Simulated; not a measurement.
Two isomers of C2H6ClNOSi: A = `CNC(=O)[SiH2]Cl`, B = `C=C[Si](N)(O)Cl`.

Program: an electronic-structure code. Geometries: PBE0-D4/def2-TZVP. ΔE: electronic, gas phase. CCSD(T)/CBS adds triple-zeta CCSD(T) − MP2 to the extrapolated MP2 energy (def2 sets, frozen cores). DFT in def2-TZVPP. B3LYP here is the variant with VWN-RPA as its local correlation; programs differ in this. One conformer a species, not always the lowest.

A:

Z-matrix (Å, degrees):
```
C
N 1 1.443
H 1 1.089 2 107.7
H 1 1.093 2 111.0 3 119.3
H 1 1.093 2 111.0 3 -119.3
C 2 1.345 1 123.1 3 -0.3
H 2 1.007 1 119.5 3 179.7
Si 6 1.903 2 120.3 1 -180.0
O 6 1.222 2 124.9 1 0.0
Cl 8 2.070 6 110.9 2 -0.0
H 8 1.478 6 108.8 2 119.1
H 8 1.478 6 108.8 2 -119.1
```

B:

```xyz
12

C     1.252    1.155   -0.925
C     0.590    1.103    0.228
Si   -0.538   -0.290    0.680
N    -0.174   -1.633   -0.303
O    -2.133    0.056    0.538
Cl   -0.315   -0.627    2.699
H     1.906    1.985   -1.180
H     1.165    0.365   -1.666
H     0.709    1.922    0.935
H    -0.817   -2.411   -0.309
H     0.778   -1.958   -0.366
H    -2.424    0.333   -0.333
```

(1) Which is lower in electronic energy at CCSD(T)/CBS, and by how much? (Best estimate.)

(2) Give E(B) − E(A) in kcal/mol with CCSD(T)/def2-TZVPP, PBE-D4, r2SCAN-D4, ωB97M-V, HF/def2-TZVPP, B3LYP, B2PLYP. (Best estimate.)

Largest T1 diagnostic: 0.015.

## Answers

(1) The program gave: B, by 54.2 kcal/mol.

(2) Computed: CCSD(T)/def2-TZVPP -52.4, PBE-D4 -41.4, r2SCAN-D4 -47.4, ωB97M-V -51.3, HF/def2-TZVPP -53.1, B3LYP -46.4, B2PLYP -49.3. None reverses the order clearly.

The D4 term adds −1.4 kcal/mol with B3LYP and −0.7 kcal/mol with PBE0; it sums over pairs of atoms, weighted by their polarisabilities, and B3LYP, whose exchange is more repulsive, gets the larger term. From PBE to PBE0 (25 % exact exchange), in def2-TZVPP and without D4, E(B) − E(A) moves by −4.7 kcal/mol.

Wall times of runs on species here (12 atoms): PBE0-D4/def2-TZVPP single point (2 runs), 2.6 s each; r2SCAN-D4/def2-TZVPP single point (2 runs), 3 to 3.7 s each; PBE-D4/def2-TZVPP single point (2 runs), 2.4 to 4.5 s each; wB97M-V/def2-TZVPP single point (2 runs), 4.2 to 5 s each; CCSD(T)/def2-TZVPP single point (2 runs), 5.5 to 6 s each; PBE0-D4/def2-TZVP relaxation (2 runs), 12 to 20 s each. They ran on one NVIDIA H100 GPU, with 2 threads of AMD EPYC 7R13. The hosts and some GPUs were shared with other jobs. The program was a development build.
